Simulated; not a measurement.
Values are calculated unless marked as measured or tabulated.
All-electron atom: Md3+ in [Rn] 5f12. Code: a radial shooting solver on a logarithmic mesh with Libxc functionals. Model: scalar-relativistic Kohn-Sham, PBE, spin-polarised, spherical densities, point nucleus; open shells are filled with parallel spins first (spin-orbit coupling, left out, can overturn this in heavy ions).

Normalised radial functions P(r) = r R(r), r in bohr:

```
   r/bohr * 6s down (the largest magnitude, 1, reaches the edge; | marks zero)
0.0004967                             | *
0.0007712                             | *
 0.001188                             |  *
 0.001845                             |  *
 0.002864                             |   *
 0.004447                             |   *
  0.00685                             |  *
  0.01064                             |*
  0.01651                           * |
  0.02544                       *     |
   0.0395                        *    |
  0.06133                             |  *
  0.09523                             |       *
   0.1467                           * |
   0.2278                  *          |
   0.3536                             |        *
   0.5447                             |           *
   0.8458        *                    |
    1.313  *                          |
    2.039                    *        |
    3.141                            *|
    4.877                             *
```

6s down: eigenvalue -91.418 eV, 5 radial nodes at r = 0.0128, 0.0541, 0.140, 0.305, 0.648 bohr, <r> = 1.21 bohr, 90 % of the charge inside 1.73 bohr.

Run time: the run behind this took 0.48 s of wall time on one thread (processor not recorded).
